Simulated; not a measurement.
Reactions of `O=CO[SiH3]`.

Isolated molecules relaxed with PBE0-D4/def2-TZVP; ΔE leaves out vibrations. CCSD(T)/CBS adds triple-zeta CCSD(T) − MP2 to the extrapolated MP2 energy (def2 sets, frozen cores). This one scheme is used for every species, atoms too. DFT in def2-TZVPP. No spin–orbit coupling; open shells (•) take unrestricted orbitals. Spin–orbit coupling would lower the free atoms: a little for C, O, Si. Elements past krypton have def2 core potentials. For Br, Ge, In, Mg outer-core shells are correlated without core-valence functions, so the limit isn't a true one: a few kJ/mol of doubt a bond, and 10 to 20 or more in all where bonds break to atoms. Scalar relativity is left out up to krypton. Each species was taken in one conformer, which may not be the lowest.

```tsv
reaction	B2PLYP (eV)	MP2/CBS(def2) (eV)	CCSD/CBS(def2) (eV)	ωB97X-V (eV)	CCSD(T)/CBS(def2) (eV)
`O=CO[SiH3]` + `O[SiH2]S` → `O=CS[SiH2]O` + `O[SiH3]`	0.21	0.13	0.23	0.27	0.18
`O=CO[SiH3]` → `O=CO` + `[SiH2]`	3.23	3.49	3.24	3.35	3.27
`O=CO[SiH3]` + `[CH2]1[NH][GeH2]1` → `[SiH3][GeH]1[CH2][NH]1` + `O=CO`	0.54	0.54	0.55	0.54	0.52
`O=CO[SiH3]` + `[OH][In]([SH])[Br]` → `[SiH3][O][In]([SH])[Br]` + `O=CO`	-0.22	-0.24	-0.25	-0.22	-0.24
`O=CO[SiH3]` + `O[SiH2][SiH2]O` → `O=CO[SiH2][SiH2]O` + `O[SiH3]`	-0.17	-0.18	-0.17	-0.18	-0.18
`O=CO[SiH3]` + `[OH][Al]([O][SiH3])[O][SiH3]` → `[SiH3][O][Al]([O][SiH3])[O][SiH3]` + `O=CO`	-0.32	-0.28	-0.31	-0.31	-0.29
`O=CO[SiH3]` + `C[SiH](F)Cl` → `F[SiH](Cl)C[SiH3]` + `O=CO`	0.85	0.82	0.83	0.79	0.81
`O=CO[SiH3]` + `C=C(N)Br` → `C=C(Br)N[SiH3]` + `O=CO`	0.32	0.28	0.31	0.30	0.29
`O=CO[SiH3]` → C• + 4 H• + 2 O• + Si•	31.36	32.45	31.14	31.79	31.69
`O=CO[SiH3]` + `[OH][Mg][O][SiH3]` → `[SiH3][O][Mg][O][SiH3]` + `O=CO`	-0.45	-0.45	-0.48	-0.42	-0.47
```

Largest T1 diagnostic: 0.016, for `O=CO`.

Wall-clock times of runs on species here (3 to 16 atoms): PBE0-D4/def2-TZVPP single point (20 runs), 0.25 to 8.5 s each on 2 to 8 threads, plus one NVIDIA H100 GPU for 2 of the runs; PBE0-D4/def2-TZVP vibrational analysis (13 runs), 0.9 s to 3 min each on 2 to 8 threads, plus one NVIDIA H100 GPU for one of the runs. They ran on various AMD EPYC and Arm Neoverse processors (where recorded). Some hosts and some GPUs were shared, so the times are rough. The program was a development build.
